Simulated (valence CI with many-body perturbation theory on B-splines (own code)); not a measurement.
A CI+MBPT run for Ts²⁺

Computed by configuration interaction combined with many-body perturbation theory (CI+MBPT): five valence electrons over a frozen Dirac-Fock core [Rn] 5f14 6d10, a basis of 5 s, 5 p, 4 d, 2 f functions for each j, with the one-electron correlation potential Σ1 (screened to all orders), the two-electron term Σ2, the three-electron term Σ3, Breit, model QED; selected single and double excitations, second order for the rest, scaled by the run's own slope (own B-spline code, finite nucleus).

Command, and the settings that its task file holds:

```sh
python run_cv.py task.json out
```

```
atom Ts  Z=117  mass_number=294  rms_radius_fm=6.1289
core [Rn] 5f14 6d10
valence 7s2 7p3
avg = 1
basis = S
breit = 1
cap = 20000
capref = 1200
cscale = 1
de = 0.0
dress = 0
eps = 2e-08
extrap = 1
h = 0.27
hh = 1
l2 = 3
lcore = 6
maxit = 60
n2 = 5
natural = 1
nlev = 30
nno = [2, 2, 2, 1, 0]
nroot = 26
nsp = [3, 3, 2, 1, 0]
pt2 = 1
qed = 1
rpa = 1
s1 = 1
s2 = 1
s3 = 1
screen = 1
tol = 2e-05
whole = 1
```

It took 87 s on 1 thread of Arm Neoverse V2 (shared host).

Log. The first blocks belong to the next ion, which gives the ionisation energy. Fields: 2J, parity (1 odd), roots, reference size, generating configurations, candidates as configurations/state functions, variational space P, stored matrix elements, Davidson steps; e2 is the range of second-order energies in hartree. The first line gives the box (bohr), its intervals, the orbitals and the steps of their self-consistent field. Window is the range of levels sought, series limit the energy at which the first omitted orbital would enter, core excitation an estimate of the first excitation out of the core, left out the lowest levels not solved, and shifts from estimates the range by which levels moved from their first estimate, all in cm⁻¹.

```
rmax 21.1 intervals 64 orbitals 27 references ['7s2 7p3'] scf 7 t 1.1
2J=0 par=0 roots 2 ref 22 generators 10 cand 2446/3921 P 730/1050 nnz 0 it 0
2J=0 par=0 roots 2 ref 22 generators 43 cand 4921/8548 P 2129/3396 nnz 6.9e+05 it 6
   second order: generators 90 cand 5696/10352 e2 -0.00003 -0.00001
reference levels 149, estimated 35, window 114191 1/cm; series limit 125944, core excitation 142738
2J=3 par=1 roots 4 ref 24 generators 19 cand 6471/49440 P 990/3999 nnz 1.8e+06 it 4
2J=3 par=1 roots 4 ref 24 generators 71 cand 14934/157375 P 2851/14957 nnz 1.3e+07 it 7
   second order: generators 209 cand 27024/358639 e2 -0.00026 -0.00014
2J=1 par=0 roots 3 ref 16 generators 20 cand 6227/26057 P 1345/3996 nnz 1.4e+06 it 5
2J=1 par=0 roots 3 ref 16 generators 64 cand 13213/68851 P 3777/13055 nnz 8.3e+06 it 8
   second order: generators 172 cand 22975/149452 e2 -0.00020 -0.00009
2J=5 par=1 roots 3 ref 19 generators 24 cand 8491/74543 P 921/3990 nnz 1.8e+06 it 5
2J=5 par=1 roots 3 ref 19 generators 76 cand 15882/175907 P 3308/18640 nnz 1.9e+07 it 8
   second order: generators 213 cand 25995/398192 e2 -0.00029 -0.00015
2J=3 par=0 roots 2 ref 22 generators 12 cand 4788/31495 P 960/3992 nnz 1.8e+06 it 4
2J=3 par=0 roots 2 ref 22 generators 43 cand 11947/122235 P 2024/10326 nnz 6.9e+06 it 6
   second order: generators 109 cand 18854/238022 e2 -0.00019 -0.00014
2J=1 par=1 roots 3 ref 15 generators 19 cand 6311/26458 P 1412/4000 nnz 1.4e+06 it 5
2J=1 par=1 roots 3 ref 15 generators 65 cand 14937/79521 P 3591/12065 nnz 6.5e+06 it 6
   second order: generators 172 cand 24851/168489 e2 -0.00023 -0.00009
2J=5 par=0 roots 2 ref 20 generators 14 cand 5447/48674 P 879/4000 nnz 1.9e+06 it 5
2J=5 par=0 roots 2 ref 20 generators 45 cand 12302/168531 P 2011/11936 nnz 9.3e+06 it 7
   second order: generators 114 cand 20630/354820 e2 -0.00022 -0.00017
2J=7 par=1 roots 1 ref 12 generators 7 cand 3467/32643 P 587/2838 nnz 1.4e+06 it 5
2J=7 par=1 roots 1 ref 12 generators 25 cand 9090/117963 P 1243/7450 nnz 4.9e+06 it 5
   second order: generators 63 cand 15349/250476 e2 -0.00020 -0.00020
left out: unestimated 167161, estimated 135880, shifts from estimates -127 to 0
operators 11.2
```

The Davidson iterations converged.

No measured spectrum was set against this ion. As an estimate, levels hold to about 250 cm⁻¹ or 0.2 % of their energy and the worst to 1 %, as in measured heavy ions of charge 2 to 7. The list stops below the first excitations out of the core. The start configuration was taken from a lighter ion of the sequence.

* Valence energy: -10.51453 hartree
* Ionisation energy: 22.464 eV
* Reference configurations for the orbitals: 7s2 7p3
* Radial orbitals: 27
* Box radius: 21.07 bohr
* Largest variational space: 18640
* Lowest levels: (7s^2 7p1/2^2 7p3/2) J=3/2 0.0, (7s^2 7p1/2^2 8s) J=1/2 60901, (7s^2 7p1/2 7p3/2^2) J=3/2 71806, (7s^2 7p1/2 7p3/2^2) J=5/2 76936, (7s^2 7p1/2^2 7d3/2) J=3/2 78889, (7s^2 7p1/2^2 8p1/2) J=1/2 83053, (7s^2 7p1/2^2 7d5/2) J=5/2 84311, (7s^2 7p1/2 7p3/2^2) J=1/2 85234, (7s^2 7p1/2^2 8p3/2) J=3/2 99462, (6f5/2 7s^2 7p1/2^2) J=5/2 109560, (6f7/2 7s^2 7p1/2^2) J=7/2 111237 cm⁻¹

Levels are named by their leading jj configuration (3d3/2^4 stands for four electrons in 3d with j = 3/2), which in mixed levels can hold well under half, so a name can repeat and another be missing.
